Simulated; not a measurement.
Compare A (`C[SiH](F)[SiH2]F`) with its isomer B (`FC[SiH2][SiH2]F`).

Gas-phase electronic energies from the program, PBE0-D4/def2-TZVP geometries. CBS: MP2 limit from def2 TZ/QZ plus the TZ coupled-cluster correction, frozen cores. Functionals use def2-TZVPP. B3LYP here is the variant with VWN-RPA as its local correlation; programs differ in this. Each species was taken in one conformer, which may not be the lowest.

Question: Which is lower in electronic energy at CCSD(T)/CBS, and by how much? (Estimate.)

Answer: the program gave: A, by 246.1 kJ/mol.

Question: Give E(B) − E(A) in kJ/mol with B3LYP-D4, CCSD(T)/def2-TZVPP, ωB97M-V, HF/def2-TZVPP, r2SCAN-D4, PBE-D4, CCSD(T)/def2-SVP. (Estimate.)

Answer: The calculation gave: B3LYP-D4 236.3, CCSD(T)/def2-TZVPP 241.2, ωB97M-V 239.6, HF/def2-TZVPP 244.4, r2SCAN-D4 240.8, PBE-D4 226.5, CCSD(T)/def2-SVP 217.9. None reverses the order clearly.

Question: Does the order hold for the free energy at 298.15 K (harmonic terms from PBE0-D4)? (An estimate is asked.)

Answer: Computed: Yes: G(B) − G(A) = +241.2 kJ/mol, for one conformer each. Modes under 60 cm⁻¹, often nearly free rotors, make the harmonic entropy too high.

Largest T1 diagnostic: 0.012.

At CCSD(T), def2-SVP lies −28.2 kJ/mol from the extrapolated value and def2-TZVPP −4.9 kJ/mol. From BLYP to BHLYP (50 % exact exchange), in def2-TZVPP and without D4, E(B) − E(A) moves by +13.8 kJ/mol.

Wall-clock times of runs on species here (11 atoms): PBE-D4/def2-TZVPP single point (2 runs), 2.4 to 4.4 s each; CCSD(T)/def2-SVP single point (2 runs), 4.8 to 8.5 s each; wB97M-V/def2-TZVPP single point (2 runs), 12 to 20 s each; CCSD(T)/def2-TZVPP single point (2 runs), 2.7 to 4.9 min each. They ran on 4 threads of Arm Neoverse N1 or Arm Neoverse V1. The hosts were shared, and the program was a development build.
